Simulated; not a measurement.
Reaction (cleavage of the Ge–B bond): `C[BH][GeH3]` + `CN[SiH2]O` → `C[N]([GeH3])[SiH2]O` + `BC`

Isolated molecules relaxed with PBE0-D4/def2-TZVP; ΔE leaves out vibrations. CCSD(T)/CBS is the MP2 limit (def2-TZVPP, def2-QZVPP) plus CCSD(T) − MP2 in def2-TZVPP, frozen cores. This one scheme is used for every species. DFT in def2-TZVPP. For Ge outer-core shells are correlated without core-valence functions, which leaves a few kJ/mol of doubt a bond. Scalar relativity is left out up to krypton. Each species was taken in one conformer, which may not be the lowest.

| level | ΔE (kJ/mol) |
| --- | --- |
| r2SCAN-D4 | -7.3 |
| B2PLYP | -13.5 |
| CCSD(T)/def2-TZVPP | -17.9 |
| MP2/CBS(def2) | -21.2 |

**Question.** What does CCSD(T)/CBS give? (An estimate is asked.)

**Answer.** Computed: -14.3 kJ/mol. The listed levels differ from it by 7.0, 0.8, -3.6, -6.9 kJ/mol.

Largest T1 diagnostic among the species: 0.012.

From PBE to PBE0 (25 % exact exchange), in def2-TZVPP and without D4, ΔE moves by −4.4 kJ/mol. The D4 term adds −8.3 kJ/mol with B3LYP and −4.6 kJ/mol with PBE0; it sums over pairs of atoms, weighted by their polarisabilities, and B3LYP, whose exchange is more repulsive, gets the larger term.

B3LYP here is the variant with VWN-RPA as its local correlation; programs differ in this.

CCSD(T)/CBS has its own doubt, a few kJ/mol and more with outer-core shells, so smaller differences from it don't rank the levels.

Wall times of runs on species here (7 to 14 atoms): PBE0-D4/def2-TZVPP single point (4 runs), 1.3 to 6 s each on 2 threads, plus one NVIDIA H100 GPU for one of the runs; PBE0-D4/def2-TZVP vibrational analysis (3 runs), 38 s to 2.4 min each on 2 threads. They ran on AMD EPYC 7R13 or Arm Neoverse V2 (where recorded). Some hosts and some GPUs were shared, and the program was a development build.
